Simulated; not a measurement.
Spin states of [BH3N]+, started from a rough xTB geometry. Each multiplicity (1, 3) was relaxed separately, from its own r2SCANh/def2-TZVP geometry; that of the singlet:

```xyz
5

B      0.7697    -0.1014    -0.0188
N     -0.5289     0.0698     0.0129
H      1.9293    -0.2544    -0.0469
H     -0.9724     0.9785     0.1362
H     -1.1979    -0.6923    -0.0834
```

Charge 1. Energies are electronic, without zero-point terms. Only these multiplicities were tried. The multiplicity alone is fixed; the spatial state is the one that the search reached.

Results with frozen-core MP2/def2-TZVP (restricted for the singlet, unrestricted otherwise):

```
state    ΔE (kcal/mol)  <S²> of the reference  point group                 bonding  Hessian
-------  -------------  ---------------------  -----------  ----------------------  -------
singlet            0.0                   0.00          C2v      same bonds, linear  minimum
triplet          100.2                   2.01           Cs  same bonds, bent, 119°  minimum
```

- singlet: distances B1–N2 1.318 Å, B1–H3 1.170 Å; angles at B1 180°.
- triplet: distances B1–N2 1.545 Å, B1–H3 1.178 Å; angles at B1 119°.
